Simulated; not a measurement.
Results of a calculation; reference values are marked as such.
The actinium ion Ac2+, configuration [Rn] 7s1 (the NIST ground configuration). Level of theory: Dirac Kohn-Sham, relativistic LDA (MacDonald-Vosko exchange, VWN5 correlation), spin-unpolarised, spherical densities, finite nucleus; Fermi nuclear charge, rms radius 5.6697 fm (a radial shooting solver on a logarithmic mesh with Libxc functionals).

Normalised radial functions P(r) = r R(r) (large component), r in bohr:

```
   r/bohr * 5d5/2, o 6s1/2, + 6p1/2 (the largest magnitude, 1.16, reaches the edge; | marks zero, & curves that meet)
 0.001706                             & o
  0.00233                             & o
 0.003209                             *+ o
 0.004384                             *+ o
 0.005989                             *+ o
 0.008248                             * +o
  0.01127                             * &
  0.01539                             o* +
   0.0212                           o |*  +
  0.02896                          o  | * +
  0.03957                         o   |  +*
  0.05449                          o  +      *
  0.07444                          +  | o       *
   0.1025                        +    |     o   *
     0.14                          +  |   o*
   0.1913                        * o  |  +
   0.2635               *     o       |      +
     0.36                 *         o | +
   0.4918                     +       |   *     o
   0.6772                   +         |         o           *
   0.9252                       o     | +                        *
    1.264         o                   |                + *
    1.741         o                   |       *           +
    2.378                  o          | *          +
    3.275                          o  *    +
    4.474                             &+
    6.112                             &
    8.417                             &
     11.5                             &
```

5d5/2: eigenvalue -91.563 eV, 2 radial nodes at r = 0.166, 0.458 bohr, <r> = 0.975 bohr, 90 % of the charge inside 1.43 bohr. 6s1/2: eigenvalue -54.381 eV, 5 radial nodes at r = 0.0164, 0.0670, 0.172, 0.381, 0.839 bohr, <r> = 1.60 bohr, 90 % of the charge inside 2.27 bohr. 6p1/2: eigenvalue -39.082 eV, 4 radial nodes at r = 0.0556, 0.164, 0.383, 0.884 bohr, <r> = 1.79 bohr, 90 % of the charge inside 2.57 bohr.

Time and hardware: the calculation behind this took 0.18 s on one thread (processor not recorded).
